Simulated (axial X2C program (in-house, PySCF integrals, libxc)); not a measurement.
Curves of NCmO²⁺ from open-shell CI on f(δφ)3 f(π)0

Computed with an in-house all-electron X2C program for linear molecules (integrals from PySCF): two-component X2C with atomic mean-field Coulomb and Gaunt terms, basis N dyall-v2z, Cm dyall-v2z, O dyall-v2z (cores contracted in-house). Orbitals come from Hartree–Fock averaged over the configuration Cm f(δφ)3 f(π)0; CI then distributes these electrons over the f(δφ), f(π) shells of Cm.

Scan along the N–Cm bond with CmO moving as one mass, its bond held at 1.680 Å; masses N 14.003 u, Cm 247.070 u, O 15.995 u. Energies in cm⁻¹ from the lowest point; levels are followed by energy order within each Ω. Lowest level at 1.941 Å: 100% f(δφ)3.

```csv
R (Å),(1)Ω=7/2,(1)Ω=5/2,(1)Ω=3/2,(1)Ω=17/2,(2)Ω=5/2
1.805,4497,4133,3403,17456,16046
1.873,2234,2216,3059,15212,14778
1.941,805,1032,2862,13856,13827
2.019,30,500,2950,13234,13482
2.096,0,657,3638,13346,13806
2.184,528,1369,4764,14044,14679
2.290,1604,2629,6337,15311,16093
```

**Question.** Fit the curves (1)Ω=7/2, (1)Ω=5/2, (1)Ω=17/2 near their minima.

**Answer.** From the open-shell CI curves, Te from the lowest:

```csv
level,Te (cm⁻¹),Re (Å),ωe (cm⁻¹)
(1)Ω=7/2,0,2.061,500.4
(1)Ω=5/2,546,2.036,514.8
(1)Ω=17/2,13264,2.042,523.3
```

Without dynamic correlation distances can be off by several hundredths of an Å (long for ionic bonds, short for multiple bonds) and the wavenumbers are rough.

The 5 lowest curves are shown; the next is (2)Ω=3/2, from 14112 cm⁻¹.

Dynamic correlation is missing, so gaps between terms are too wide and other configurations may lie lower; the lowest level listed is that of this model, not necessarily the ground state. At most 6 roots were kept for each Ω > 0 (twice that for Ω = 0) within 3.5 eV of the lowest, so higher up levels can be missing between those listed; levels with Ω > 0 are doubly degenerate and listed once, Ω = 0 levels singly. States that fill the shells left empty in the average are placed too high. The molecule was held linear; bending was not examined.

Time and hardware: 9 timed runs behind this (inputs of 3 atoms) needed 2.3 to 50 s of wall time each (median 2.9 s), on one thread of Intel Xeon Platinum 8375C (Ice Lake). The hosts were shared, so the times are rough.
